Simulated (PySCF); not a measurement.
Computed with ωB97X-D3(BJ)/def2-TZVP // PBE0-D3(BJ)/def2-SVP in PySCF. Isolated molecules, 0 K electronic values unless said otherwise. One relaxed conformer stands for a flexible species; it need not be the lowest. Delta-SCF ions had no search for a lower state. 

Reference species (SMILES): `[O]([Sn]([O]C)([O]C)[O]C)C` (neutral, multiplicity 1).

HOMO: -10.49 eV
vertical ionisation energy (Delta-SCF): 10.24 eV

Changed species: `C[O][Sn]([SH])([O]C)[O]C` (1 of 4 OCH3 replaced by SH; the reference has 0 of 4 OCH3 replaced by SH).

Problem. What does the change do to the HOMO and vertical ionisation energy (Delta-SCF)?

Solution. the HOMO increases by 0.16 eV, to -10.33 eV; the vertical ionisation energy (Delta-SCF) falls by 0.09 eV, to 10.15 eV.
